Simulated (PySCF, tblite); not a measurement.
Isomers of C4H2ClFO2S2, one GFN2-xTB conformer each. Single-point energies are computed at PBE0/pcSseg-1 (PySCF, gas phase, no added dispersion term), electronic only.

Question: Rank them by PBE0/pcSseg-1 energy, lowest first (kJ/mol).
A. `[O:1]=[S:2](=[O:3])([Cl:4])[c:5]1[cH:6][c:7]([F:8])[cH:9][s:10]1` with O1–S2–C5–C6 159°
B. `[O:1]=[S:2](=[O:3])([Cl:4])[c:5]1[s:6][cH:7][cH:8][c:9]1[F:10]` with O1–S2–C5–S6 11°
C. `[O:1]=[S:2](=[O:3])([Cl:4])[c:5]1[cH:6][cH:7][c:8]([F:9])[s:10]1` with O1–S2–C5–C6 157°

Answer: A (0.0), B (6.0), C (9.4).

Neighbours about 10 kJ/mol apart or less (O=S(=O)(Cl)c1cc(F)cs1 and O=S(=O)(Cl)c1sccc1F; O=S(=O)(Cl)c1sccc1F and O=S(=O)(Cl)c1ccc(F)s1) can change places with a better method, another conformer or zero-point energy. GFN2-xTB itself gives, in the same order: 0.0, 2.3, 6.0. Both levels put the same isomer lowest; measured from each level's own lowest isomer, the values differ by up to 3.7 kJ/mol (O=S(=O)(Cl)c1sccc1F: 2.3 against 6.0).

Which frontier levels, dipoles and rotational constants go with these structures?

```json
{"SMILES": "O=S(=O)(Cl)c1cc(F)cs1", "HOMO (eV, PBE0/pcSseg-1)": "-8.04", "LUMO (eV)": "-2.46", "dipole (D)": "3.72", "A, B, C (MHz)": "1637, 562.7, 520.5"}
{"SMILES": "O=S(=O)(Cl)c1sccc1F", "HOMO (eV, PBE0/pcSseg-1)": "-8.10", "LUMO (eV)": "-2.26", "dipole (D)": "5.43", "A, B, C (MHz)": "1380, 744.9, 617.6"}
{"SMILES": "O=S(=O)(Cl)c1ccc(F)s1", "HOMO (eV, PBE0/pcSseg-1)": "-7.96", "LUMO (eV)": "-2.30", "dipole (D)": "4.01", "A, B, C (MHz)": "1888, 533.4, 517.1"}
```

What happens when harmonic zero-point energies from GFN2-xTB frequencies are added?

```
               SMILES  ZPE (kJ/mol)  electronic (kJ/mol)  with ZPE (kJ/mol)
O=S(=O)(Cl)c1cc(F)cs1         151.4                  0.0                0.0
  O=S(=O)(Cl)c1sccc1F         151.9                  6.0                6.5
O=S(=O)(Cl)c1ccc(F)s1         151.7                  9.4                9.7
```

The zero-point energies span 0.5 kJ/mol. The order is unchanged.

As an exercise, what shares would exp(−E/RT) give at 298.15 K from these electronic energies alone (no entropy, no degeneracies)?

RT = 2.479 kJ/mol: O=S(=O)(Cl)c1cc(F)cs1 89.9 %, O=S(=O)(Cl)c1sccc1F 8.0 %, O=S(=O)(Cl)c1ccc(F)s1 2.1 %.

Wall time of the runs with 12 atoms in the input, where recorded: PBE0/pcSseg-1 NMR shielding in PySCF (3 runs), 34 s to 1.9 min each. They ran on one thread of Arm Neoverse V1 (where recorded). Some hosts were shared with other jobs, which can slow a run.
